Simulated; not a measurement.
## Nudged elastic band run: BF₂H₄N

input.yaml

```yaml
crystal:
  periodic: [false, false, false]
  atoms:
    - { symbol: B, position_ang: [-0.103286, -0.144905, -0.1352] }
    - { symbol: H, position_ang: [-0.081965, -0.389983, 1.056504] }
    - { symbol: F, position_ang: [1.047096, 0.141102, -0.749201] }
    - { symbol: "N", position_ang: [-1.293008, -0.224199, -0.849256] }
    - { symbol: H, position_ang: [-2.183927, -0.418361, -0.412215] }
    - { symbol: H, position_ang: [-1.347112, -0.016596, -1.840269] }
    - { symbol: F, position_ang: [-0.134402, 2.169129, 1.382363] }
    - { symbol: H, position_ang: [-0.022095, 1.267713, 1.582673] }
basis:
  gaussian: { orbitals: def2-SVP }
hamiltonian:
  xc: r2scan
  dispersion: d4
neb:
  order_check: false
  images: 9
  f_tol: 0.03
  max_iterations: 60
  final_atoms:
    - { symbol: B, position_ang: [-0.09636186, 0.56872717, -0.63144549] }
    - { symbol: H, position_ang: [-0.1025723, -0.05509794, 2.67884029] }
    - { symbol: F, position_ang: [1.06206617, -0.04115121, -0.8832519] }
    - { symbol: "N", position_ang: [-1.31089571, 0.01315678, -1.03659375] }
    - { symbol: H, position_ang: [-1.36697327, -0.86995666, -1.52621986] }
    - { symbol: H, position_ang: [-2.20051529, 0.45614883, -0.84686851] }
    - { symbol: F, position_ang: [-0.05524859, 1.73484499, 0.01859598] }
    - { symbol: H, position_ang: [-0.04819816, 0.57722805, 2.26234224] }
  initial_path:
    images:
      - { positions_ang: [[-0.103286, -0.144905, -0.1352], [-0.081965, -0.389983, 1.056504], [1.047096, 0.141102, -0.749201], [-1.293008, -0.224199, -0.849256], [-2.183927, -0.418361, -0.412215], [-1.347112, -0.016596, -1.840269], [-0.134402, 2.169129, 1.382363], [-0.022095, 1.267713, 1.582673]] }
      - { positions_ang: [[-0.08197077, -0.1147304, -0.10488953], [-0.06819968, -0.29938459, 1.15624478], [1.06833593, 0.1118094, -0.72564906], [-1.30052307, -0.18698734, -0.83377064], [-2.14542253, -0.50627885, -0.45973653], [-1.39408948, 0.13702395, -1.75878533], [-0.15184768, 2.04436658, 1.19950474], [-0.04498173, 1.19808125, 1.56248057]] }
      - { positions_ang: [[-0.06065554, -0.08455579, -0.07457906], [-0.05443436, -0.20878618, 1.25598557], [1.08957586, 0.08251681, -0.70209712], [-1.30803814, -0.14977568, -0.81828529], [-2.10691806, -0.59419671, -0.50725807], [-1.44106696, 0.2906439, -1.67730167], [-0.16929335, 1.91960416, 1.01664648], [-0.06786845, 1.1284495, 1.54228815]] }
      - { positions_ang: [[-0.03934031, -0.05438119, -0.04426859], [-0.04066903, -0.11818777, 1.35572635], [1.11081579, 0.05322421, -0.67854518], [-1.31555321, -0.11256402, -0.80279993], [-2.06841359, -0.68211456, -0.5547796], [-1.48804444, 0.44426384, -1.595818], [-0.18673903, 1.79484174, 0.83378823], [-0.09075518, 1.05881775, 1.52209572]] }
      - { positions_ang: [[-0.01802508, -0.02420659, -0.01395811], [-0.02690371, -0.02758936, 1.45546713], [1.13205572, 0.02393162, -0.65499324], [-1.32306828, -0.07535236, -0.78731457], [-2.02990912, -0.77003242, -0.60230114], [-1.53502192, 0.59788379, -1.51433433], [-0.20418471, 1.67007932, 0.65092997], [-0.11364191, 0.989186, 1.50190329]] }
      - { positions_ang: [[0.00329016, 0.00596801, 0.01635236], [-0.01313839, 0.06300905, 1.55520791], [1.15329565, -0.00536098, -0.6314413], [-1.33058335, -0.0381407, -0.77182922], [-1.99140466, -0.85795027, -0.64982267], [-1.5819994, 0.75150374, -1.43285067], [-0.22163039, 1.5453169, 0.46807171], [-0.13652863, 0.91955425, 1.48171086]] }
      - { positions_ang: [[-0.01664025, 0.11851985, -0.11320721], [-0.03102517, 0.03938765, 1.77993439], [1.13504976, -0.01251902, -0.68180342], [-1.32664582, -0.02788121, -0.82478212], [-1.86651838, -0.86035155, -0.82510211], [-1.70570257, 0.69243276, -1.31565423], [-0.18835403, 1.58322252, 0.37817656], [-0.11886254, 0.85108901, 1.63783714]] }
      - { positions_ang: [[-0.03657065, 0.23107168, -0.24276678], [-0.04891195, 0.01576625, 2.00466086], [1.11680386, -0.01967707, -0.73216554], [-1.32270829, -0.01762171, -0.87773503], [-1.7416321, -0.86275283, -1.00038154], [-1.82940575, 0.63336178, -1.1984578], [-0.15507767, 1.62112813, 0.28828142], [-0.10119644, 0.78262377, 1.79396341]] }
      - { positions_ang: [[-0.05650106, 0.34362351, -0.37232635], [-0.06679874, -0.00785515, 2.22938734], [1.09855796, -0.02683512, -0.78252766], [-1.31877076, -0.00736221, -0.93068794], [-1.61674582, -0.86515411, -1.17566098], [-1.95310893, 0.5742908, -1.08126137], [-0.12180131, 1.65903375, 0.19838627], [-0.08353035, 0.71415853, 1.95008969]] }
      - { positions_ang: [[-0.07643146, 0.45617534, -0.50188592], [-0.08468552, -0.03147655, 2.45411381], [1.08031207, -0.03399316, -0.83288978], [-1.31483324, 0.00289728, -0.98364084], [-1.49185954, -0.86755538, -1.35094042], [-2.07681211, 0.51521981, -0.96406494], [-0.08852495, 1.69693937, 0.10849112], [-0.06586425, 0.64569329, 2.10621596]] }
      - { positions_ang: [[-0.09636186, 0.56872717, -0.63144549], [-0.1025723, -0.05509794, 2.67884029], [1.06206617, -0.04115121, -0.8832519], [-1.31089571, 0.01315678, -1.03659375], [-1.36697327, -0.86995666, -1.52621986], [-2.20051529, 0.45614883, -0.84686851], [-0.05524859, 1.73484499, 0.01859598], [-0.04819816, 0.57722805, 2.26234224]] }
```

Run as:

```bash
$ dft run input.yaml --threads 2 --pin off --max-ram 3072MiB --backend cpu --events-out ev --progress --plain --runs-dir out
```

Output, in part (warnings, iteration lines):

```
NEB end point (image 0): max|allowed force component| = 1.258e-2 eV/Å (the criterion of neb.relax_end_points is 1.000e-2)
NEB end point (image 10): max|allowed force component| = 3.011e-2 eV/Å (the criterion of neb.relax_end_points is 1.000e-2)
NEB iter   1: max|band force component| = 8.815e0 eV/Å  barrier→ = 3.0671 eV  barrier← = 4.4023 eV  Δτ_max = 0.2000 Å  (292 SCF iters)
NEB iter   2: max|band force component| = 2.935e0 eV/Å  barrier→ = 1.4144 eV  barrier← = 2.7496 eV  Δτ_max = 0.2000 Å  (300 SCF iters)
NEB iter   3: max|band force component| = 1.742e0 eV/Å  barrier→ = 1.2300 eV  barrier← = 2.5653 eV  Δτ_max = 0.1494 Å  (287 SCF iters)
NEB iter   4: max|band force component| = 1.602e0 eV/Å  barrier→ = 1.2304 eV  barrier← = 2.5656 eV  Δτ_max = 0.0894 Å  (256 SCF iters)
NEB iter   5: max|band force component| = 6.747e-1 eV/Å  barrier→ = 1.1965 eV  barrier← = 2.5317 eV  Δτ_max = 0.0708 Å  (253 SCF iters)
NEB iter   6: max|band force component| = 5.263e-1 eV/Å  barrier→ = 1.1316 eV  barrier← = 2.4668 eV  CI = image 4  Δτ_max = 0.1970 Å  (249 SCF iters)
NEB iter   7: max|band force component| = 6.449e-1 eV/Å  barrier→ = 1.2290 eV  barrier← = 2.5642 eV  CI = image 4  Δτ_max = 0.0995 Å  (268 SCF iters)
NEB iter   8: max|band force component| = 4.348e-1 eV/Å  barrier→ = 1.1807 eV  barrier← = 2.5159 eV  CI = image 4  Δτ_max = 0.0996 Å  (248 SCF iters)
NEB iter   9: max|band force component| = 4.768e-1 eV/Å  barrier→ = 1.1343 eV  barrier← = 2.4695 eV  CI = image 4  Δτ_max = 0.0500 Å  (245 SCF iters)
NEB iter  10: max|band force component| = 4.261e-1 eV/Å  barrier→ = 1.1083 eV  barrier← = 2.4435 eV  CI = image 4  Δτ_max = 0.0504 Å  (249 SCF iters)
NEB iter  11: max|band force component| = 4.483e-1 eV/Å  barrier→ = 1.0839 eV  barrier← = 2.4192 eV  CI = image 4  Δτ_max = 0.0501 Å  (249 SCF iters)
NEB iter  12: max|band force component| = 4.500e-1 eV/Å  barrier→ = 1.0578 eV  barrier← = 2.3930 eV  CI = image 4  Δτ_max = 0.0999 Å  (251 SCF iters)
NEB iter  13: max|band force component| = 4.338e-1 eV/Å  barrier→ = 1.0001 eV  barrier← = 2.3354 eV  CI = image 4  Δτ_max = 0.1980 Å  (242 SCF iters)
NEB iter  14: max|band force component| = 6.204e-1 eV/Å  barrier→ = 0.9222 eV  barrier← = 2.2574 eV  CI = image 4  Δτ_max = 0.0996 Å  (254 SCF iters)
NEB iter  15: max|band force component| = 6.198e-1 eV/Å  barrier→ = 0.9067 eV  barrier← = 2.2419 eV  CI = image 4  Δτ_max = 0.1034 Å  (249 SCF iters)
NEB iter  16: max|band force component| = 1.301e0 eV/Å  barrier→ = 0.9073 eV  barrier← = 2.2426 eV  CI = image 4  Δτ_max = 0.0505 Å  (254 SCF iters)
NEB iter  17: max|band force component| = 4.493e-1 eV/Å  barrier→ = 0.9254 eV  barrier← = 2.2607 eV  CI = image 4  Δτ_max = 0.0988 Å  (252 SCF iters)
NEB iter  18: max|band force component| = 1.341e0 eV/Å  barrier→ = 0.9347 eV  barrier← = 2.2700 eV  CI = image 4  Δτ_max = 0.0500 Å  (247 SCF iters)
NEB iter  19: max|band force component| = 4.631e-1 eV/Å  barrier→ = 0.9285 eV  barrier← = 2.2637 eV  CI = image 4  Δτ_max = 0.0995 Å  (245 SCF iters)
NEB iter  20: max|band force component| = 4.146e-1 eV/Å  barrier→ = 0.9269 eV  barrier← = 2.2621 eV  CI = image 4  Δτ_max = 0.1981 Å  (249 SCF iters)
NEB iter  21: max|band force component| = 3.923e-1 eV/Å  barrier→ = 0.9255 eV  barrier← = 2.2607 eV  CI = image 4  Δτ_max = 0.1959 Å  (257 SCF iters)
NEB iter  22: max|band force component| = 4.392e-1 eV/Å  barrier→ = 0.9250 eV  barrier← = 2.2603 eV  CI = image 4  Δτ_max = 0.1006 Å  (252 SCF iters)
NEB iter  23: max|band force component| = 2.783e0 eV/Å  barrier→ = 0.9346 eV  barrier← = 2.2698 eV  CI = image 2  Δτ_max = 0.0512 Å  (246 SCF iters)
NEB iter  24: max|band force component| = 2.723e0 eV/Å  barrier→ = 0.9234 eV  barrier← = 2.2586 eV  CI = image 2  Δτ_max = 0.1000 Å  (240 SCF iters)
NEB iter  25: max|band force component| = 1.154e0 eV/Å  barrier→ = 0.9393 eV  barrier← = 2.2746 eV  CI = image 4  Δτ_max = 0.1988 Å  (254 SCF iters)
NEB iter  26: max|band force component| = 8.737e-1 eV/Å  barrier→ = 0.9053 eV  barrier← = 2.2406 eV  CI = image 4  Δτ_max = 0.1996 Å  (262 SCF iters)
NEB iter  27: max|band force component| = 5.469e-1 eV/Å  barrier→ = 0.9237 eV  barrier← = 2.2589 eV  CI = image 4  Δτ_max = 0.1980 Å  (256 SCF iters)
NEB iter  28: max|band force component| = 3.451e-1 eV/Å  barrier→ = 0.9250 eV  barrier← = 2.2602 eV  CI = image 4  Δτ_max = 0.2000 Å  (247 SCF iters)
NEB iter  29: max|band force component| = 1.074e0 eV/Å  barrier→ = 0.9242 eV  barrier← = 2.2595 eV  CI = image 4  Δτ_max = 0.1023 Å  (225 SCF iters)
NEB iter  30: max|band force component| = 3.309e-1 eV/Å  barrier→ = 0.9237 eV  barrier← = 2.2590 eV  CI = image 4  Δτ_max = 0.1310 Å  (222 SCF iters)
NEB iter  31: max|band force component| = 1.604e-1 eV/Å  barrier→ = 0.9237 eV  barrier← = 2.2589 eV  CI = image 4  Δτ_max = 0.1959 Å  (208 SCF iters)
NEB iter  32: max|band force component| = 1.855e-1 eV/Å  barrier→ = 0.9236 eV  barrier← = 2.2589 eV  CI = image 4  Δτ_max = 0.0993 Å  (221 SCF iters)
NEB iter  33: max|band force component| = 1.935e-1 eV/Å  barrier→ = 0.9236 eV  barrier← = 2.2589 eV  CI = image 4  Δτ_max = 0.0498 Å  (203 SCF iters)
NEB iter  34: max|band force component| = 1.575e-1 eV/Å  barrier→ = 0.9236 eV  barrier← = 2.2589 eV  CI = image 4  Δτ_max = 0.0497 Å  (203 SCF iters)
NEB iter  35: max|band force component| = 1.540e-1 eV/Å  barrier→ = 0.9236 eV  barrier← = 2.2589 eV  CI = image 4  Δτ_max = 0.0504 Å  (201 SCF iters)
NEB iter  36: max|band force component| = 2.150e-1 eV/Å  barrier→ = 0.9236 eV  barrier← = 2.2589 eV  CI = image 4  Δτ_max = 0.0501 Å  (193 SCF iters)
NEB iter  37: max|band force component| = 1.754e-1 eV/Å  barrier→ = 0.9236 eV  barrier← = 2.2589 eV  CI = image 4  Δτ_max = 0.0987 Å  (190 SCF iters)
NEB iter  38: max|band force component| = 2.626e-1 eV/Å  barrier→ = 0.9236 eV  barrier← = 2.2588 eV  CI = image 4  Δτ_max = 0.0502 Å  (185 SCF iters)
NEB iter  39: max|band force component| = 2.488e-1 eV/Å  barrier→ = 0.9236 eV  barrier← = 2.2588 eV  CI = image 4  Δτ_max = 0.0501 Å  (186 SCF iters)
NEB iter  40: max|band force component| = 3.338e-1 eV/Å  barrier→ = 0.9236 eV  barrier← = 2.2588 eV  CI = image 4  Δτ_max = 0.0503 Å  (184 SCF iters)
NEB iter  41: max|band force component| = 4.291e-1 eV/Å  barrier→ = 0.9236 eV  barrier← = 2.2588 eV  CI = image 4  Δτ_max = 0.1006 Å  (185 SCF iters)
NEB iter  42: max|band force component| = 4.506e-1 eV/Å  barrier→ = 0.9236 eV  barrier← = 2.2588 eV  CI = image 4  Δτ_max = 0.1002 Å  (183 SCF iters)
NEB iter  43: max|band force component| = 3.761e-1 eV/Å  barrier→ = 0.9236 eV  barrier← = 2.2588 eV  CI = image 4  Δτ_max = 0.1000 Å  (181 SCF iters)
NEB iter  44: max|band force component| = 3.013e-1 eV/Å  barrier→ = 0.9236 eV  barrier← = 2.2588 eV  CI = image 4  Δτ_max = 0.1971 Å  (178 SCF iters)
NEB iter  45: max|band force component| = 3.068e-1 eV/Å  barrier→ = 0.9236 eV  barrier← = 2.2588 eV  CI = image 4  Δτ_max = 0.1001 Å  (190 SCF iters)
NEB iter  46: max|band force component| = 3.403e-1 eV/Å  barrier→ = 0.9236 eV  barrier← = 2.2588 eV  CI = image 4  Δτ_max = 0.0494 Å  (180 SCF iters)
NEB iter  47: max|band force component| = 2.854e-1 eV/Å  barrier→ = 0.9236 eV  barrier← = 2.2588 eV  CI = image 4  Δτ_max = 0.0510 Å  (178 SCF iters)
NEB iter  48: max|band force component| = 4.622e-1 eV/Å  barrier→ = 0.9236 eV  barrier← = 2.2588 eV  CI = image 4  Δτ_max = 0.0244 Å  (177 SCF iters)
NEB iter  49: max|band force component| = 2.437e-1 eV/Å  barrier→ = 0.9236 eV  barrier← = 2.2588 eV  CI = image 4  Δτ_max = 0.0498 Å  (172 SCF iters)
NEB iter  50: max|band force component| = 1.929e-1 eV/Å  barrier→ = 0.9236 eV  barrier← = 2.2588 eV  CI = image 4  Δτ_max = 0.0996 Å  (169 SCF iters)
NEB iter  51: max|band force component| = 2.163e-1 eV/Å  barrier→ = 0.9236 eV  barrier← = 2.2588 eV  CI = image 4  Δτ_max = 0.1007 Å  (175 SCF iters)
NEB iter  52: max|band force component| = 4.865e-1 eV/Å  barrier→ = 0.9236 eV  barrier← = 2.2588 eV  CI = image 4  Δτ_max = 0.1003 Å  (171 SCF iters)
NEB iter  53: max|band force component| = 4.387e-1 eV/Å  barrier→ = 0.9236 eV  barrier← = 2.2588 eV  CI = image 4  Δτ_max = 0.1995 Å  (172 SCF iters)
NEB iter  54: max|band force component| = 4.119e-1 eV/Å  barrier→ = 0.9236 eV  barrier← = 2.2588 eV  CI = image 4  Δτ_max = 0.1560 Å  (190 SCF iters)
NEB iter  55: max|band force component| = 4.292e-1 eV/Å  barrier→ = 0.9236 eV  barrier← = 2.2588 eV  CI = image 4  Δτ_max = 0.0794 Å  (175 SCF iters)
NEB iter  56: max|band force component| = 3.539e-1 eV/Å  barrier→ = 0.9236 eV  barrier← = 2.2588 eV  CI = image 4  Δτ_max = 0.1627 Å  (170 SCF iters)
NEB iter  57: max|band force component| = 3.083e-1 eV/Å  barrier→ = 0.9236 eV  barrier← = 2.2588 eV  CI = image 4  Δτ_max = 0.1566 Å  (185 SCF iters)
NEB iter  58: max|band force component| = 2.850e-1 eV/Å  barrier→ = 0.9236 eV  barrier← = 2.2588 eV  CI = image 4  Δτ_max = 0.1574 Å  (176 SCF iters)
NEB iter  59: max|band force component| = 5.234e-1 eV/Å  barrier→ = 0.9236 eV  barrier← = 2.2588 eV  CI = image 4  Δτ_max = 0.0807 Å  (174 SCF iters)
NEB iter  60: max|band force component| = 3.247e-1 eV/Å  barrier→ = 0.9236 eV  barrier← = 2.2588 eV  CI = image 4  Δτ_max = 0.0807 Å  (169 SCF iters)
Error: NEB band did not converge after 60 iterations: max|band force component| = 3.25e-1 eV/Å (threshold 3.0e-2); raise `neb.max_iterations` in a new run, which can start from the last band evaluated (`neb.initial_path`, with `crystal.atoms` and `neb.final_atoms` set to its first and last images), …
```

The run ended unconverged. The band didn't meet its force threshold, so its energies are provisional: the largest band force was still 0.32 eV/Å, and over the last iterations the top stayed at 0.92 eV. Neighbouring images lie up to 2.9 Å apart, so the band is torn or far too coarse. Inner images lie below an end point, which means an intermediate or an end that isn't the lowest structure nearby. The orbitals stay closed-shell, which can raise the energy where a bond breaks towards radicals; this wasn't checked here.

Final band (atoms are numbered from 1 in the order of the input):

| image | path coordinate (Å) | energy (eV) | B1–H2 (Å) | F7–H8 (Å) | B1–F7 (Å) |
| --- | --- | --- | --- | --- | --- |
| 0 | 0.00 | 0.00 | 1.22 | 0.93 | 2.77 |
| 1 | 2.80 | 0.67 | 1.18 | 0.93 | 3.54 |
| 2 | 5.62 | 0.47 | 1.24 | 0.94 | 2.94 |
| 3 | 8.50 | -0.06 | 1.22 | 0.93 | 3.22 |
| 4 | 11.39 | 0.92 | 1.37 | 1.18 | 1.70 |
| 5 | 11.83 | 0.01 | 1.65 | 1.57 | 1.43 |
| 6 | 12.27 | -0.79 | 2.02 | 1.91 | 1.35 |
| 7 | 12.71 | -1.16 | 2.32 | 2.16 | 1.34 |
| 8 | 13.15 | -1.31 | 2.66 | 2.43 | 1.34 |
| 9 | 13.59 | -1.33 | 3.07 | 2.57 | 1.33 |
| 10 | 14.03 | -1.34 | 3.37 | 2.52 | 1.34 |

Time of the run: 22 min on 2 threads of Arm Neoverse N1, on a shared host, peak memory 0.14 GiB.
